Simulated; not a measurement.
The numbers below are computed, except where a source is named.
All-electron atom: the fluorine ion F3+ in [He] 2s2 2p1 3p1 (not the ground configuration). Level of theory: scalar-relativistic Kohn-Sham, PBE, spin-polarised, spherical densities, point nucleus; open shells are filled with parallel spins first (a radial shooting solver on a logarithmic mesh with Libxc functionals).

Unscreened Slater integrals over Kohn-Sham orbitals (eV). They are taken over the spin-up orbitals. Empty in this configuration: 3s.

integral     value
F0(3p,3p)   10.108
F2(3p,3p)   5.1992
F0(3p,2p)   13.451
F2(3p,2p)   2.9839
G0(3p,2p)   1.2023
G2(3p,2p)   1.2653
F0(3p,2s)   13.238
G1(3p,2s)  0.95536
F0(3p,1s)   15.194
G1(3p,1s)   1.0328
F0(3p,3s)   10.277
G1(3p,3s)   6.9124
F0(2p,2p)   31.999
F2(2p,2p)   15.056
F0(2p,2s)   30.356
G1(2p,2s)   18.147
F0(2p,1s)   44.217
G1(2p,1s)   6.3025
F0(2p,3s)   13.662
G1(2p,3s)   1.2489
F0(2s,2s)   29.266
F0(2s,1s)   41.103
G0(2s,1s)   3.5524
F0(2s,3s)   13.513
G0(2s,3s)  0.98668
F0(1s,1s)   145.65
F0(1s,3s)   15.305
G0(1s,3s)  0.57320
F0(3s,3s)   10.465

Derived for the open shells (J is the average intra-shell exchange parameter used in DFT+U). 2p: J = F2/5 = 3.011 eV. 3p: J = F2/5 = 1.040 eV.

Run time: the calculation behind this took 0.11 s on one thread (processor not recorded).
